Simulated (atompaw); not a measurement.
## silver (Ag): PAW (atompaw) pseudisation with LDA (PW92), scalar-relativistic reference atom.

- Element: silver (Ag)
- Generator: atompaw 4.2.0.5
- Type: PAW
- Functional: LDA (PW92)
- Relativity: scalar-relativistic
- Frozen core: [Ar] 3d10
- Valence charge: 19
- Reference configuration: 4s2 4p6 4d10 5s1 5p0
- Partial waves: 4s (bound): rc 1.10 bohr; 5s (bound): rc 2.15 bohr; 4p (bound): rc 1.70 bohr; 5p (bound, empty): rc 2.15 bohr; 4d (bound): rc 2.15 bohr; 4d channel at -0.2 Ry: rc 1.10 bohr
- Local potential: bessel scheme, radius 1.50 bohr
- Core correction: smooth core density matched at 1.60 bohr
- Augmentation charge: besselshape compensation charge, radius 1.75 bohr; PAW radius 2.15 bohr; waves and projectors: custom rrkj vanderbiltortho

All-electron outer shells of the reference configuration (LDA (PW92), scalar-relativistic, ld1.x):

```csv
shell,level (eV),outermost node (bohr),outermost maximum (bohr)
3p,-557.21,0.15,0.32
3d,-358.89,–,0.27
4s,-95.08,0.44,0.82
4p,-58.67,0.44,0.87
4d,-7.66,0.43,1.04
5s,-4.71,1.11,2.49
5p,-0.84,1.25,3.67
```

Question: Is a potential produced?

Answer: No. atompaw 4.2.0.5 stopped with "atompaw: The overlap operator has at least one negative eigenvalue!": the overlap operator built from these waves and projectors is not positive definite.

Run time: the atompaw run behind this lasted 3.6 s of wall time on one thread (processor not recorded).
